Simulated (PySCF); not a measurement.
C4H9O2, charge -1, singlet, at a GFN2-xTB geometry (a state made from the parent by changing its charge) (in this run its highest filled SCF level lies above zero, so its values depend strongly on the basis, on diffuse functions most of all); REVPBE/6-31G in PySCF.

PySCF was given this input:
```python
from pyscf import gto, scf, dft

mol = gto.M(
    atom='''
C     2.426646   -0.552570   -0.305083
O     1.065414   -0.361209   -0.502036
C     0.393389    0.001569    0.691070
C    -1.140330    0.400465    0.452006
C    -1.743610   -0.743191   -0.438975
O    -1.332773    1.607458    0.036562
H     2.920938    0.361736    0.062492
H     2.865493   -0.832607   -1.265557
H     2.625230   -1.356174    0.426927
H     0.889974    0.873960    1.142484
H     0.464089   -0.840373    1.408856
H    -1.578095    0.195584    1.516670
H    -2.815435   -0.582301   -0.546118
H    -1.281033   -0.702345   -1.421079
H    -1.568859   -1.725110    0.005006
''',
    basis='6-31g',
    charge=-1,
    spin=0,
    verbose=5,
)

mf = dft.RKS(mol)
mf.xc = 'revpbe'
mf.kernel()
mf.analyze()
```

Output, abridged:

```
PySCF version 2.14.0

[INPUT] verbose = 5
[INPUT] max_memory = 4000
[INPUT] num. atoms = 15
[INPUT] num. electrons = 50
[INPUT] charge = -1
[INPUT] spin (= nelec alpha-beta = 2S) = 0
[INPUT] symmetry False subgroup None
[INPUT] Mole.unit = angstrom
[INPUT] Symbol           X                Y                Z      unit          X                Y                Z       unit  Magmom
[...]
[INPUT] ---------------- BASIS SET ----------------
[INPUT] l, kappa, [nprim/nctr], expnt,             c_1 c_2 ...
[INPUT] O
[...]
                                825.23495         0.0139501
                                188.04696         0.0684451
                                52.9645           0.2327143
                                16.89757          0.470193
                                5.7996353         0.3585209
[...]
                                3.5999336         -0.1480263
                                1.0137618         1.130767
[...]
                                3.5999336         0.3397528
                                1.0137618         0.7271586
[...]
[INPUT] H
[...]
                                2.8253937         0.23472695
                                0.6401217         0.81375733
[...]
[INPUT] C
[...]
                                457.36951         0.0140373
                                103.94869         0.0688426
                                29.210155         0.2321844
                                9.286663          0.4679413
                                3.163927          0.362312
[...]
                                1.8812885         -0.1608542
                                0.5442493         1.1434564
[...]
                                1.8812885         0.316424
                                0.5442493         0.7443083
[...]
nuclear repulsion = 250.103853626522
number of shells = 48
number of NR pGTOs = 168
number of NR cGTOs = 72
basis = 6-31g
ecp = {}

******** <class 'pyscf.dft.rks.RKS'> ********
method = RKS
initial guess = minao
damping factor = 0
level_shift factor = 0
DIIS = <class 'pyscf.scf.diis.CDIIS'>
diis_start_cycle = 1
diis_space = 8
diis_damp = 0
SCF conv_tol = 1e-09
SCF conv_tol_grad = None
SCF max_cycles = 50
direct_scf = True
direct_scf_tol = 1e-13
XC library pyscf.dft.libxc version 7.1.2
    S. Lehtola, C. Steigemann, M. J. T. Oliveira, and M. A. L. Marques,  SoftwareX 7, 1–5 (2018)
XC functionals = revpbe
    Y. Zhang and W. Yang,  Phys. Rev. Lett. 80, 890 (1998)
[...]
converged SCF energy = -308.040667400784
Total Energy =                        -308.040667400784400
[...]
2 C 2py         -0.01341   0.00970
2 C 2pz         -0.07241   0.00264
2 C 3px          0.08367  -0.03349
2 C 3py         -0.02401   0.05670
2 C 3pz          0.00854  -0.05660
3 C 1s           0.00119   0.00222
3 C 2s          -0.00161  -0.05989
3 C 3s           0.19975   0.42045
3 C 2px         -0.01742   0.00577
3 C 2py          0.01966  -0.10487
3 C 2pz          0.00096   0.05103
3 C 3px         -0.01757   0.05312
3 C 3py         -0.05495  -0.05790
3 C 3pz          0.00965  -0.03668
4 C 1s           0.00010   0.00040
4 C 2s          -0.00116  -0.00486
4 C 3s          -0.02882  -0.02057
4 C 2px          0.00620   0.00523
4 C 2py          0.00322   0.01180
4 C 2pz          0.00861   0.00465
4 C 3px          0.04096   0.03242
4 C 3py         -0.01067   0.05967
4 C 3pz          0.00422  -0.02105
5 O 1s           0.00062  -0.00447
5 O 2s          -0.00626   0.06695
5 O 3s           0.10550  -0.79009
5 O 2px         -0.00113   0.00830
5 O 2py         -0.00201  -0.03804
5 O 2pz          0.00091   0.01049
5 O 3px          0.07063  -0.06151
5 O 3py         -0.05365   0.26910
5 O 3pz          0.01566  -0.08989
6 H 1s           0.01373   0.00122
6 H 2s          -0.04781  -0.00964
7 H 1s           0.00280   0.00460
7 H 2s          -0.02276  -0.01401
8 H 1s           0.01342   0.00399
8 H 2s          -0.04411  -0.01572
9 H 1s           0.01610   0.00610
9 H 2s          -0.09244   0.00104
10 H 1s          0.01805   0.00058
10 H 2s         -0.10108  -0.00575
11 H 1s         -0.00097  -0.01619
11 H 2s          0.04193   0.11023
12 H 1s          0.00407   0.00545
12 H 2s         -0.01910  -0.01500
13 H 1s          0.00242   0.00796
13 H 2s         -0.02368  -0.00386
14 H 1s         -0.00171  -0.00016
14 H 2s          0.00382  -0.00765
 ** Mulliken pop on meta-lowdin orthogonal AOs  **
 ** Mulliken pop  **
 ** Mulliken atomic charges  **
charge of    0C =     -0.13044
charge of    1O =     -0.34557
charge of    2C =     -0.06265
charge of    3C =      0.15156
charge of    4C =     -0.36367
charge of    5O =     -0.73510
charge of    6H =      0.07265
charge of    7H =      0.09470
charge of    8H =      0.06477
charge of    9H =      0.06317
charge of   10H =      0.03604
charge of   11H =     -0.06478
charge of   12H =      0.07432
charge of   13H =      0.08820
charge of   14H =      0.05678

WARN: System has nonzero charge -1; the dipole moment is origin-dependent.
Location of origin: [0. 0. 0.]

Dipole moment(X, Y, Z, Debye):  5.34576, -3.99574,  0.10710
```
